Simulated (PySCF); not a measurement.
How a change of structure moves an absorption spectrum

Level of theory: TDDFT CAM-B3LYP/def2-SVPD, vertical, gas phase, core orbitals frozen in the response (PySCF). Geometries: GFN2-xTB; one conformer of each isolated species. Triplets are in the Tamm–Dancoff approximation. 'Strongest' means the level of largest summed f among the lowest 8 singlets; it needn't be the same kind of state in each.

Parent: `C(=C\Cl)/C(Cl)=O`, with lowest singlet excitation energy 4.47 eV, energy of the strongest computed level 5.47 eV, HOMO–LUMO gap 8.20 eV, mean static polarisability 71.8 au, LUMO energy -1.59 eV, S1–T1 gap 1.13 eV. Its spectrum: 4.47 eV (f 0.000); 5.47 eV (f 0.474); 5.86 eV (f 0.000); 6.28 eV (f 0.000); 6.31 eV (f 0.031).

Shifts from the parent:

```csv
change,SMILES,Δ S1 (eV),Δ strongest (eV),Δ gap (eV),Δ α (au),Δ LUMO (eV),Δ S1−T1 (eV)
H replaced by C2H5,CC/C(Cl)=C\C(=O)Cl,+0.01,-0.15,-0.13,+23.9,+0.20,+0.03
H replaced by CF3,O=C(Cl)/C=C(/Cl)C(F)(F)F,-0.28,-0.11,-0.15,+12.9,-0.64,-0.13
H replaced by SiH3,O=C(Cl)/C=C(/[SiH3])Cl,-0.44,-0.25,-0.22,+26.1,-0.06,-0.39
H replaced by CH3,C/C(=C/Cl)C(=O)Cl,-0.29,-0.32,-0.26,+9.4,+0.26,-0.14
H replaced by SiH3,O=C(Cl)/C([SiH3])=C\Cl,-0.31,-0.18,-0.09,+23.4,+0.01,-0.33
H replaced by C2H5,CC/C(=C/Cl)C(=O)Cl,-0.31,-0.28,-0.22,+20.8,+0.34,-0.22
H replaced by CF3,O=C(Cl)/C(=C/Cl)C(F)(F)F,0.00,+0.03,+0.09,+11.2,-0.39,-0.09
H replaced by OCH3,CO/C(=C\Cl)C(=O)Cl,+0.18,-0.67,-0.65,+14.1,+0.42,+0.45
```

(1) Predict the same shifts for this change: H replaced by vinyl (`C=C/C(Cl)=C/C(=O)Cl`).

Answers

(1) Δ lowest singlet excitation energy -0.41 eV, Δ energy of the strongest computed level -0.69 eV, Δ HOMO–LUMO gap -1.01 eV, Δ mean static polarisability +29.6 au, Δ LUMO energy -0.32 eV, Δ S1–T1 gap +0.23 eV. Spectrum: 305 nm (f 0.000); 259 nm (f 0.687); 225 nm (f 0.000); 216 nm (f 0.070); 211 nm (f 0.000). S1 falls most with H replaced by SiH3 (-0.44 eV), and it rises most with H replaced by OCH3 (+0.18 eV). S1 is simply the lowest singlet of each species and needn't be the same kind of state throughout. Over these 9 changes the shifts of S1 and of the HOMO–LUMO gap correlate with r = 0.10.

Lowest levels of each derivative:
- `CC/C(Cl)=C\C(=O)Cl`: 4.48 eV (f 0.002); 5.32 eV (f 0.462); 5.92 eV (f 0.001)
- `O=C(Cl)/C=C(/Cl)C(F)(F)F`: 4.19 eV (f 0.000); 5.36 eV (f 0.436); 5.61 eV (f 0.000)
- `O=C(Cl)/C=C(/[SiH3])Cl`: 4.03 eV (f 0.000); 5.22 eV (f 0.396); 5.37 eV (f 0.001)
- `C/C(=C/Cl)C(=O)Cl`: 4.18 eV (f 0.000); 5.15 eV (f 0.285); 5.84 eV (f 0.001)
- `C=C/C(Cl)=C/C(=O)Cl`: 4.06 eV (f 0.000); 4.78 eV (f 0.687); 5.51 eV (f 0.000)
- `O=C(Cl)/C([SiH3])=C\Cl`: 4.16 eV (f 0.000); 5.29 eV (f 0.284); 5.56 eV (f 0.005)
- `CC/C(=C/Cl)C(=O)Cl`: 4.16 eV (f 0.000); 5.19 eV (f 0.269); 5.88 eV (f 0.000)
- `O=C(Cl)/C(=C/Cl)C(F)(F)F`: 4.46 eV (f 0.000); 5.50 eV (f 0.402); 5.70 eV (f 0.001)
- `CO/C(=C\Cl)C(=O)Cl`: 4.65 eV (f 0.000); 4.80 eV (f 0.203); 5.90 eV (f 0.000)

Time and hardware: 10 timed runs behind this (TDDFT CAM-B3LYP/def2-SVPD; inputs of 8 to 14 atoms) took 19 s to 2.8 min of wall time each (median 75 s), on one thread of various Arm Neoverse and Intel Xeon processors (where recorded). Some hosts were shared, so the times are rough.
